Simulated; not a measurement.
Reaction (formal exchange of groups at the Si–Si bond): `C=C[SiH](O)[SiH](O)O` + `ClCI` → `O[SiH](O)CCl` + `C=C[SiH](O)I`

Calculated with an electronic-structure code (gas phase, PBE0-D4/def2-TZVP geometries, no zero-point term in ΔE). CCSD(T)/CBS adds triple-zeta CCSD(T) − MP2 to the extrapolated MP2 energy (def2 sets, frozen cores). Functionals use def2-TZVPP. B3LYP here is the variant with VWN-RPA as its local correlation; programs differ in this. Elements past krypton have def2 core potentials. For I outer-core shells are correlated without core-valence functions, which leaves a few kJ/mol of doubt a bond. One conformer a species, not always the lowest.

```csv
level,ΔE (kJ/mol),difference from CCSD(T)/CBS
PBE-D4,-155.4,18.4
B3LYP-D4,-165.5,8.3
ωB97M-V,-180.6,-6.8
PBE,-156.5,17.3
r2SCAN,-177.5,-3.7
CCSD/def2-TZVPP,-174.3,-0.5
HF/def2-QZVPP,-195.5,-21.7
SCS-MP2/def2-QZVPP,-178.0,-4.2
HF/CBS(def2),-195.5,-21.7
MP2/CBS(def2),-184.2,-10.4
CCSD(T)/CBS,-173.8,0
```

Largest T1 diagnostic among the species: 0.012.

In def2-TZVPP, CCSD(T) changes the Hartree–Fock value by +24.4 kJ/mol (the triples alone add +3.8 kJ/mol) and MP2 changes it by +13.9 kJ/mol. From PBE to PBE0 (25 % exact exchange), in def2-TZVPP and without D4, ΔE moves by −13.4 kJ/mol.

CCSD(T)/CBS has its own doubt, a few kJ/mol and more with outer-core shells, so smaller differences from it don't rank the levels.

Wall-clock times of runs on species here (5 to 15 atoms): PBE-D4/def2-TZVPP single point (4 runs), 1.1 to 7.5 s each on 2 to 4 threads, plus one NVIDIA H100 GPU for one of the runs; PBE0-D4/def2-TZVP vibrational analysis (2 runs), 19 s to 2.5 min each on 4 threads. They ran on various AMD EPYC and Arm Neoverse processors. The hosts and some GPUs were shared, so the times are rough. The program was a development build.
